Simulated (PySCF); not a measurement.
Species: C3H3F3Ge.
SMILES: `[C]1(F)=C(F)[CH2][Ge@H]1[F]`

The closed-shell ground state was solved at several levels (PySCF, density fitting, gas phase). Geometry: PBE0-D3(BJ)/def2-SVP; no solvent, vibrations or thermal averaging. The calculation is non-relativistic and has no spin–orbit coupling, an omission that weighs most on germanium.

```json
{"level": "PBE0/cc-pVDZ", "basis functions": "126", "HOMO (eV)": "-7.44", "LUMO (eV)": "-0.21", "gap (eV)": "7.23", "dipole (D)": "2.31"}
{"level": "PBE0/STO-3G", "basis functions": "51", "HOMO (eV)": "-3.52", "LUMO (eV)": "3.94", "gap (eV)": "7.46", "dipole (D)": "1.22"}
{"level": "PBE0/6-31G*", "basis functions": "122", "HOMO (eV)": "-7.31", "LUMO (eV)": "-0.12", "gap (eV)": "7.19", "dipole (D)": "2.31"}
{"level": "PBE0/def2-SVP", "basis functions": "131", "HOMO (eV)": "-7.56", "LUMO (eV)": "-0.31", "gap (eV)": "7.25", "dipole (D)": "2.37"}
{"level": "PBE0/pcSseg-0", "basis functions": "85", "HOMO (eV)": "-7.78", "LUMO (eV)": "-0.59", "gap (eV)": "7.19", "dipole (D)": "2.73"}
{"level": "BHandHLYP/pcSseg-1", "basis functions": "158", "HOMO (eV)": "-8.83", "LUMO (eV)": "0.59", "gap (eV)": "9.42", "dipole (D)": "2.69"}
{"level": "BP86/pcSseg-1", "basis functions": "158", "HOMO (eV)": "-6.50", "LUMO (eV)": "-1.46", "gap (eV)": "5.04", "dipole (D)": "2.22"}
{"level": "B3LYP/pcSseg-1", "basis functions": "158", "HOMO (eV)": "-7.44", "LUMO (eV)": "-0.66", "gap (eV)": "6.78", "dipole (D)": "2.42"}
{"level": "B97-2/pcSseg-1", "basis functions": "158", "HOMO (eV)": "-7.44", "LUMO (eV)": "-0.48", "gap (eV)": "6.96", "dipole (D)": "2.45"}
{"level": "PBE0/aug-cc-pVDZ", "basis functions": "201", "HOMO (eV)": "-7.69", "LUMO (eV)": "-0.62", "gap (eV)": "7.07", "dipole (D)": "2.48"}
{"level": "OPBE/pcSseg-1", "basis functions": "158", "HOMO (eV)": "-6.34", "LUMO (eV)": "-1.18", "gap (eV)": "5.16", "dipole (D)": "2.18"}
{"level": "PBE0/pcSseg-2", "basis functions": "321", "HOMO (eV)": "-7.70", "LUMO (eV)": "-0.53", "gap (eV)": "7.17", "dipole (D)": "2.48"}
```

Question: What might mPW1PW91/pcSseg-1 (158 basis functions) give for the same quantities?

Answer: HOMO -7.73 eV, LUMO -0.47 eV, gap 7.26 eV, dipole 2.48 D.

Question: Over all these levels, which gives the widest orbital gap and which the narrowest?

Answer: BHandHLYP/pcSseg-1 (global hybrid, 50 % exact exchange) has the widest, 9.42 eV, and BP86/pcSseg-1 (GGA) the narrowest, 5.04 eV. The two share the basis. From the narrowest to the widest the HOMO moves by -2.33 eV and the LUMO by +2.05 eV.

Question: How much does the basis alone move the frontier levels among the 7 PBE0 rows?

Answer: The HOMO by 4.26 eV and the LUMO by 4.56 eV. By rising basis size (HOMO, LUMO in eV): STO-3G -3.52, 3.94; pcSseg-0 -7.78, -0.59; 6-31G* -7.31, -0.12; cc-pVDZ -7.44, -0.21; def2-SVP -7.56, -0.31; aug-cc-pVDZ -7.69, -0.62; pcSseg-2 -7.70, -0.53.

Question: In the pcSseg-1 basis, how does the gap go with the fixed share of exact exchange?

Answer: BP86 (0 %) 5.04 eV; OPBE (0 %) 5.16 eV; B3LYP (20 %) 6.78 eV; B97-2 (21 %) 6.96 eV; mPW1PW91 (25 %) 7.26 eV; BHandHLYP (50 %) 9.42 eV. Each rise in the share widens the gap here.

Question: How far do the dipole and the HOMO energy spread over the levels?

Answer: The dipole runs from 1.22 to 2.73 D (mean 2.33 D) and the HOMO from -8.83 to -3.52 eV.

Timing: 13 timed runs behind this (inputs of 10 atoms) took 5 to 62 s of wall time each (median 17 s), on one thread of Arm Neoverse V1. Of these: PBE0/STO-3G NMR shielding, 5 s; PBE0/6-31G* NMR shielding, 14 s; mPW1PW91/pcSseg-1 NMR shielding, 17 s; BHandHLYP/pcSseg-1 NMR shielding, 17 s; OPBE/pcSseg-1 NMR shielding, 24 s; PBE0/pcSseg-2 NMR shielding, 62 s. Each time covers all that its run computed. The hosts were shared with other jobs, which can slow a run.
